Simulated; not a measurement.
Correlation energies of C8H14ClHfNO (`C[N](C)[Hf]1234([OH])([Cl])[C@@H]5[C@H]1[C@H]2[C@@]3(C)[C@@H]54`) by basis set

```xyz
26

C     2.7869   -0.1769    1.0881
N     1.5018    0.4806    0.9531
C     1.2498    1.3737    2.0463
Hf    0.6216   -0.1951   -0.7460
O     0.7348   -2.1266   -0.6186
Cl    2.1321    0.4092   -2.5155
C    -1.0481    1.3236   -1.8371
C    -1.0424    1.6662   -0.4735
C    -1.5503    0.5623    0.2546
C    -1.8875   -0.4628   -0.6576
C    -2.5140   -1.7752   -0.3281
C    -1.5554    0.0083   -1.9498
H     3.6137    0.5467    1.0848
H     2.9760   -0.8708    0.2582
H     2.8464   -0.7668    2.0140
H     1.2687    0.8457    3.0121
H     0.2756    1.8528    1.9482
H     2.0086    2.1684    2.1016
H     0.3495   -2.9963   -0.6565
H    -0.6870    1.9346   -2.6503
H    -0.6891    2.5975   -0.0564
H    -1.6647    0.5067    1.3279
H    -2.2815   -2.5262   -1.0852
H    -3.6029   -1.6797   -0.2853
H    -2.1770   -2.1495    0.6403
H    -1.6657   -0.5506   -2.8693
```

Total charge 0; spin multiplicity 1. Correlated methods include outer-core shells of Hf, which these sets cover unevenly. Hf takes the def2 core potential. Geometry: relaxed with PBE0-D4/def2-TZVP. It is one conformer, not always the lowest. Frozen core, restricted reference.

| basis | HF (Eh) | MP2 corr. | CCSD corr. | (T) | CCSD(T) total |
| --- | --- | --- | --- | --- | --- |
| def2-SVP | -947.10861 | -1.84427 | -1.92005 | -0.07163 | -949.10029 |
| def2-TZVPP | -947.77635 | -2.33253 | -2.38125 | -0.11343 | -950.27103 |
| def2-QZVPP | -947.80898 | -2.51507 | – | – | – |

Wall-clock times of runs on this molecule (26 atoms): PBE0-D4/def2-TZVPP single point, 4.7 s; PBE0-D4/def2-SVP single point, 10 s; CCSD(T)/def2-SVP single point, 11 s; MP2/def2-QZVPP single point, 17 s; PBE0-D4/def2-TZVP relaxation, 82 s; CCSD(T)/def2-TZVPP single point, 2 min. They ran on one NVIDIA H100 GPU, with 11 threads (processor not recorded). The program was a development build.
